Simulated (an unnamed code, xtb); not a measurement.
## Relative energy of two isomers of C4H3BrN2S

We compare a, `[H]/N=C\c1ncsc1Br`, a singlet, with b, `Br/C=C/c1ncns1`, a singlet. Both are isolated molecules in the gas phase, relaxed with B3LYP-D3(BJ)/def2-SVP; the shapes shown needn't be the lowest conformers.

a (Å):

```csv
atom,x (Å),y (Å),z (Å)
C,-0.1432,0.3979,-0.2843
C,1.2325,0.4070,-0.8158
C,2.8826,-0.4690,-2.0114
C,2.1970,1.3693,-0.5875
Br,2.0547,2.9253,0.4468
N,-1.0109,-0.5041,-0.5137
N,1.6555,-0.6219,-1.6281
S,3.6728,0.9714,-1.4143
H,-0.5945,-1.2203,-1.1272
H,-0.4132,1.2501,0.3577
H,3.4197,-1.1658,-2.6594
```

b (Å):

| atom | x (Å) | y (Å) | z (Å) |
| --- | --- | --- | --- |
| C | -0.8725 | 1.8132 | 0.4793 |
| C | -1.1266 | 0.7180 | 1.2121 |
| C | -0.0500 | -0.1257 | 1.7076 |
| C | 1.9404 | -0.9234 | 2.1230 |
| Br | -2.2186 | 2.9420 | -0.1888 |
| N | 1.2358 | 0.0669 | 1.5101 |
| N | 1.3110 | -1.8716 | 2.7816 |
| S | -0.3277 | -1.5608 | 2.6671 |
| H | 0.1447 | 2.1164 | 0.2250 |
| H | -2.1532 | 0.4333 | 1.4548 |
| H | 3.0326 | -0.9350 | 2.0705 |

Which of the two would you expect CCSD(T)/def2-SVP + ΔMP2/def2-TZVPP electronic energies to favour?

Not settled: CCSD(T)/def2-SVP + ΔMP2/def2-TZVPP gives E(b) − E(a) = −1.62 kcal/mol, but this leans on the basis-set step: CCSD(T) alone gives +1.15 kcal/mol.

The same difference at several levels:

```
                             level               geometry  E(b) − E(a) (kcal/mol)  departure from the last row (kcal/mol)  job, with rough time for the two
                          GFN2-xTB               GFN2-xTB                    −12.53                                  −10.91                      optimisation
                         HF/STO-3G               GFN2-xTB                     +0.65                                   +2.27              single point, 0.64 s
                r2SCAN-D4/def2-SVP               GFN2-xTB                     −0.95                                   +0.67               single point, 5.2 s
             B3LYP-D3(BJ)/def2-SVP  B3LYP-D3(BJ)/def2-SVP                     −0.21                                   +1.41                optimisation, 42 s
                       HF/def2-SVP  B3LYP-D3(BJ)/def2-SVP                     +0.06                                   +1.68           part of the CCSD(T) run
                      MP2/def2-SVP  B3LYP-D3(BJ)/def2-SVP                     +2.17                                   +3.79           part of the CCSD(T) run
                  CCSD(T)/def2-SVP  B3LYP-D3(BJ)/def2-SVP                     +1.15                                   +2.76                      single point
CCSD(T)/def2-SVP + ΔMP2/def2-TZVPP  B3LYP-D3(BJ)/def2-SVP                     −1.62                                                     single point, 2.4 min
```

As drawn, b has 1 C=C, 1 C∷N, 1 N∷S, 1 C–H in place of 1 N–H, 1 C=N, 1 C∷S, 1 C∷C (∷ is an aromatic bond).

HF/STO-3G, MP2/def2-SVP, CCSD(T)/def2-SVP put the two in the other order. B3LYP-D3(BJ)/def2-SVP, HF/def2-SVP find them nearly level. The largest departure from CCSD(T)/def2-SVP + ΔMP2/def2-TZVPP is that of GFN2-xTB, 10.91 kcal/mol. The last row adds to CCSD(T) the change of the MP2 difference between the two basis sets, here −2.76 kcal/mol.

With thermal terms from frequencies at re-optimised GFN2-xTB minima (ideal gas, soft modes damped towards free rotors, one conformer each, 298.15 K, 1 atm): the zero-point term adds −0.01 kcal/mol; ΔH is −1.74 and ΔG −1.80 kcal/mol.

The correlated steps freeze 20 core orbitals; the filled d shell of Br is correlated, in a basis made for valence electrons. Codes used: unnamed code, xtb 6.7.1; the last row on 4 threads of Arm Neoverse V1 on a shared host.
